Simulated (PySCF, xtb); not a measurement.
Ga(OH)2(SMe) (CH5GaO2S), SMILES [Ga]([S]C)([OH])[OH]. Other conformers were not sampled.

Harmonic wavenumbers (cm⁻¹) from GFN2-xTB (xtb) at its own minimum, in rising order: 37, 66, 94, 130, 149, 178, 188, 284, 366, 424, 478, 560, 586, 696, 939, 947, 1311, 1429, 1440, 3027, 3037, 3055, 3645, 3652.

### Question
What does PySCF with PBE-D3(BJ)/def2-SVP give at its own minimum? (An estimate is asked for; the answer gives what the named calculation found.)

### Answer
44, 64, 113, 146, 166, 177, 212, 271, 409, 640, 681, 691, 746, 819, 935, 957, 1289, 1407, 1408, 2989, 3096, 3112, 3737, 3744. Paired by order, the mean absolute difference is 58 cm⁻¹ and the zero-point energies are 38.2 and 39.8 kcal/mol.
